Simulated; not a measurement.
The germanium ion Ge2+, 30 electrons, occupied as [Ar] 3d10 4s2. All-electron calculation, Dirac Kohn-Sham, PBE, spin-unpolarised, spherical densities, point nucleus. Program: a radial shooting solver on a logarithmic mesh with Libxc functionals.

Normalised radial functions P(r) = r R(r) (large component), r in bohr:

r,2p3/2,3s1/2
0.003923,0.0140,0.1611
0.004494,0.0182,0.1804
0.005108,0.0232,0.2001
0.005852,0.0301,0.2226
0.006651,0.0383,0.2453
0.00762,0.0494,0.2707
0.00866,0.0627,0.2956
0.009922,0.0805,0.3226
0.01128,0.1016,0.3479
0.01292,0.1297,0.3739
0.01468,0.1626,0.3965
0.01682,0.2061,0.4170
0.01912,0.2564,0.4313
0.02191,0.3216,0.4393
0.0249,0.3959,0.4378
0.02852,0.4904,0.4238
0.03242,0.5956,0.3965
0.03714,0.7259,0.3497
0.04221,0.8664,0.2867
0.04836,1.0343,0.1982
0.05497,1.2077,0.0943
0.06298,1.4040,-0.0362
0.07157,1.5941,-0.1742
0.082,1.7923,-0.3295
0.0932,1.9642,-0.4737
0.1068,2.1169,-0.6106
0.1214,2.2181,-0.7081
0.139,2.2656,-0.7600
0.158,2.2431,-0.7440
0.181,2.1414,-0.6451
0.2058,1.9741,-0.4699
0.2357,1.7312,-0.2023
0.2679,1.4594,0.1090
0.307,1.1508,0.4716
0.3489,0.8678,0.8056
0.3997,0.5996,1.1092
0.4543,0.3933,1.3110
0.5205,0.2301,1.4112
0.5915,0.1267,1.3928
0.6777,0.0602,1.2686
0.7703,0.0266,1.0812
0.8825,0.0098,0.8454
1.003,0.0033,0.6231
1.149,0.0009,0.4149
1.306,0.0002,0.2603
1.496,0.0000,0.1440
1.701,0.0000,0.0747
1.948,0.0000,0.0330
2.214,0.0000,0.0135
2.537,0.0000,0.0045
2.883,0.0000,0.0013
3.304,0.0000,0.0003
3.755,0.0000,0.0001
4.302,0.0000,0.0000
4.889,0.0000,0.0000
5.601,0.0000,0.0000
6.366,0.0000,0.0000

2p3/2: eigenvalue -1207.8 eV, 0 radial nodes, <r> = 0.185 bohr, 90 % of the charge inside 0.302 bohr. 3s1/2: eigenvalue -188.39 eV, 2 radial nodes at r = 0.0608, 0.257 bohr, <r> = 0.624 bohr, 90 % of the charge inside 0.934 bohr.

The calculation behind this took 0.11 s on one thread (processor not recorded).
